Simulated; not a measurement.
Ligand exchange: C3H7F + Cd(CH3)(NH2) → C3H9N + Cd(CH3)F

Species: C3H7F (2-fluoropropane) `CC(C)F`, singlet; Cd(CH3)(NH2), singlet; C3H9N (isopropylamine) `CC(C)N`, singlet; Cd(CH3)F, singlet. The partners trade F for NH2: C–F and Cd–NH2 bonds give way to C–NH2 and Cd–F.

Shapes, held fixed at every level: PBE0-D4/def2-TZVP. Flexible molecules stand in one conformer, not always the lowest. Programs: an electronic-structure code. Electronic energies: no zero-point or thermal term.

| level | kind | ΔE (kJ/mol) | less CCSD(T)/def2-TZVPP | core time (sum over the molecules) |
| --- | --- | --- | --- | --- |
| PBE-D4/def2-TZVPP | GGA | -59.5 | -3.5 | 22 s |
| BHLYP-D4/def2-TZVPP | global hybrid | -61.6 | -5.6 | 22 s |
| PBE0-D4/def2-TZVPP | global hybrid | -60.4 | -4.4 | 22 s |
| B2PLYP/def2-TZVPP | double hybrid | -57.8 | -1.8 | 42 s |
| MP2/def2-SVP | perturbation theory | -65.7 | -9.7 | – |
| MP2/def2-TZVPP | perturbation theory | -56.3 | -0.3 | – |
| CCSD(T)/def2-SVP | coupled cluster or CI | -64.5 | -8.5 | 39 s |
| CCSD(T)/def2-TZVPP | coupled cluster or CI | -56.0 | 0.0 | 14 min |

The highest level, CCSD(T)/def2-TZVPP, gives ΔE = -56.0 kJ/mol; the levels span -65.7 to -56.0. The column of differences is taken from that level and isn't an error. No measured value is set beside it here. For atoms past krypton def2 sets carry core potentials with scalar relativity. Correlated rows may include outer-core shells of Cd, which these sets cover unevenly. Core time is wall time times threads, on shared x86 and Arm servers, and rough.

Time and hardware: 27 timed runs behind this (inputs of 6 to 13 atoms) took 1.1 s to 2 min of wall time each (median 2.7 s), on 2 to 4 threads of Arm Neoverse V2 (where recorded). Among them: PBE0-D4/def2-TZVPP single point (4 runs), 1.1 to 2.5 s each; PBE0-D4/def2-TZVP vibrational analysis (3 runs), 57 s to 2 min each. This isn't a like-for-like benchmark. Some hosts were shared, and the program was a development build.
